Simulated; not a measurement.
The numbers below are computed, except where a source is named.
Neutral meitnerium, configuration [Rn] 5f14 6d7 7s2 (a chosen configuration; the ground configuration is not known). Level of theory: Dirac Kohn-Sham, BLYP, spin-unpolarised, spherical densities, point nucleus; open shells are shared between the two j in proportion to 2j + 1 (a radial shooting solver on a logarithmic mesh with Libxc functionals).

Normalised radial functions P(r) = r R(r) (large component), r in bohr:

r           6p3/2
0.001178   0.0035
0.001888   0.0081
0.003027   0.0180
0.004814   0.0381
0.007718   0.0763
0.01237    0.1369
0.01968    0.1995
0.03155    0.1901
0.05058   -0.0033
0.08044   -0.2661
0.129     -0.0918
0.2068     0.3845
0.3288    -0.1020
0.5272    -0.5016
0.8452     0.6080
1.344      0.9930
2.155      0.3846
3.455      0.0461
5.495      0.0013
8.809      0.0000

6p3/2: eigenvalue -43.528 eV, 4 radial nodes at r = 0.0503, 0.140, 0.312, 0.675 bohr, <r> = 1.33 bohr, 90 % of the charge inside 1.91 bohr.

Cost: the run behind this took 0.25 s of wall time on one thread (processor not recorded).
